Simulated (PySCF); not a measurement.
Positional isomers: butadiene amino+boryl. All species are isolated molecules in the gas phase. One relaxed conformer stands for each flexible species; it need not be the lowest. Strings in code marks are SMILES.

Level of theory: PBE0-D4/def2-TZVP (PySCF). All candidates: neutral, multiplicity 1. Delta-SCF ions had no search for a lower state. Excitations are Tamm–Dancoff values on a coarser integration grid. The basis has no diffuse functions, so Rydberg states are missing or too high.

| Item | Result |
|---|---|
| T1 excitation (TDA) | 2.18 eV |
| LUMO | -1.78 eV |
| vertical ionisation energy (Delta-SCF) | 7.77 eV |

Task: Say which member has these values.
A) `B/C(C=C)=C/N`
B) `B/C(N)=C\C=C`
C) `B/C=C\C=C/N`
D) `B/C=C(\N)C=C`

Result: C, `B/C=C\C=C/N`. The others give `B/C(N)=C\C=C`: 1.65 eV, -2.12 eV, 7.61 eV; `B/C(C=C)=C/N`: 2.99 eV, -0.94 eV, 7.91 eV; `B/C=C(\N)C=C`: 2.46 eV, -1.99 eV, 8.37 eV
